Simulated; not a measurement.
The bismuth ion Bi+, configuration [Hg] 6p2 (the NIST ground configuration). All-electron calculation, scalar-relativistic Kohn-Sham, SCAN, spin-unpolarised, spherical densities, finite nucleus; meta-GGA in the generalised Kohn-Sham scheme; Fermi nuclear charge, rms radius 5.5211 fm. Program: a radial shooting solver on a logarithmic mesh with Libxc functionals.

Unscreened Slater integrals over Kohn-Sham orbitals (hartree).

\begin{tabular}{lr}
integral & value \\ \hline
F0(6p,6p) & 0.32510 \\
F2(6p,6p) & 0.17553 \\
F0(6p,6s) & 0.36273 \\
G1(6p,6s) & 0.22089 \\
F0(6p,5d) & 0.40306 \\
F2(6p,5d) & 0.12325 \\
G1(6p,5d) & 0.046939 \\
G3(6p,5d) & 0.039782 \\
F0(6p,5p) & 0.41345 \\
F2(6p,5p) & 0.093006 \\
G0(6p,5p) & 0.015364 \\
G2(6p,5p) & 0.020764 \\
F0(6s,6s) & 0.42363 \\
F0(6s,5d) & 0.50309 \\
G2(6s,5d) & 0.10240 \\
F0(6s,5p) & 0.52338 \\
G1(6s,5p) & 0.039238 \\
F0(5d,5d) & 0.73380 \\
F2(5d,5d) & 0.38327 \\
F4(5d,5d) & 0.25610 \\
F0(5d,5p) & 0.81921 \\
F2(5d,5p) & 0.41504 \\
G1(5d,5p) & 0.50706 \\
G3(5d,5p) & 0.31600 \\
F0(5p,5p) & 0.94820 \\
F2(5p,5p) & 0.51226 \\
\end{tabular}

Derived for the open shells (J is the average intra-shell exchange parameter used in DFT+U). 6p: J = F2/5 = 0.03511 hartree.

The calculation behind this needed 0.19 s of wall time on one thread of Arm Neoverse N1. The host was shared with other jobs.
